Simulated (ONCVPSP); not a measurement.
Pseudopotential generation for thallium (Tl): ONCV, PBE, scalar-relativistic.

* Element: Tl
* Generator: ONCVPSP 4.0.1
* Type: optimised norm-conserving Vanderbilt (ONCV)
* Functional: PBE
* Relativity: scalar-relativistic
* Frozen core: [Kr] 4d10 4f14 5s2
* Valence charge: 19
* Reference configuration: 5p6 5d10 6s1 6p2
* Partial waves: 6s: rc 1.70 bohr, ncon 5, nbas 8, qcut 3.9 1/bohr, 2 projectors, debl 1 Ha; 5p+6p: rc 1.95 bohr, ncon 4, nbas 8, qcut 8.3 1/bohr, 3 projectors, debl 2.8 Ha; 5d: rc 1.40 bohr, ncon 5, nbas 8, qcut 6.3 1/bohr, 2 projectors, debl 1.1 Ha
* Local potential: polynomial inside 1.30 bohr (lpopt 5, dvloc0 0 Ha)
* Core correction: Teter function, fcfact 3.25, rcfact 1.25

Is a potential produced?

No. ONCVPSP 4.0.1 stopped with "optimize: ERROR ps0norm > uunorm, code will stop": the continuity conditions at rc already need more norm inside rc than the all-electron wave has, so norm conservation cannot be met. It happened in the s channel.

Cost: the ONCVPSP run behind this lasted 0.47 s of wall time on one thread (processor not recorded).
